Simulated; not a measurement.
Reactions of `CC1[SiH2]B1F`.

Gas-phase electronic energies from the program, PBE0-D4/def2-TZVP geometries. CCSD(T)/CBS is the MP2 limit (def2-TZVPP, def2-QZVPP) plus CCSD(T) − MP2 in def2-TZVPP, frozen cores. This one scheme is used for every species, atoms too. No spin–orbit coupling; open shells (•) take unrestricted orbitals. Spin–orbit coupling would lower the free atoms: a little for B, C, F, Si. Each species was taken in one conformer, which may not be the lowest.

(1) Order these by ΔE at CCSD(T)/CBS, lowest first. (An estimate is asked.)
A. `CC1[SiH2]B1F` + H₂O → `CC1[SiH2]B1O` + H–F
B. `CC1[SiH2]B1F` + `C=C` → `C=CC1[SiH2]B1F` + CH₄
C. `CC1[SiH2]B1F` → B• + 2 C• + F• + 6 H• + Si•
D. `CC1[SiH2]B1F` → `B[Si@@H]1C[C@H]1F`
E. `CC1[SiH2]B1F` + HCl → `CC1[SiH2]B1Cl` + H–F
F. `CC1[SiH2]B1F` → `FB1CC1[SiH3]`
G. `CC1[SiH2]B1F` + H₂ → `CC1B[SiH2]1` + H–F

Largest T1 diagnostic: 0.017, for `B[Si@@H]1C[C@H]1F`.

## Answers

(1) F (-10.1 kcal/mol), B (-6.7 kcal/mol), A (-0.6 kcal/mol), E (+6.3 kcal/mol), G (+21.1 kcal/mol), D (+49.6 kcal/mol), C (+984.8 kcal/mol).

Wall-clock times of runs on species here: CCSD(T)/def2-TZVPP single point (13 runs), 0.1 s to 8.8 min each. They ran on 2 to 4 threads of various AMD EPYC and Arm Neoverse processors (where recorded). Some shared hosts; development build.
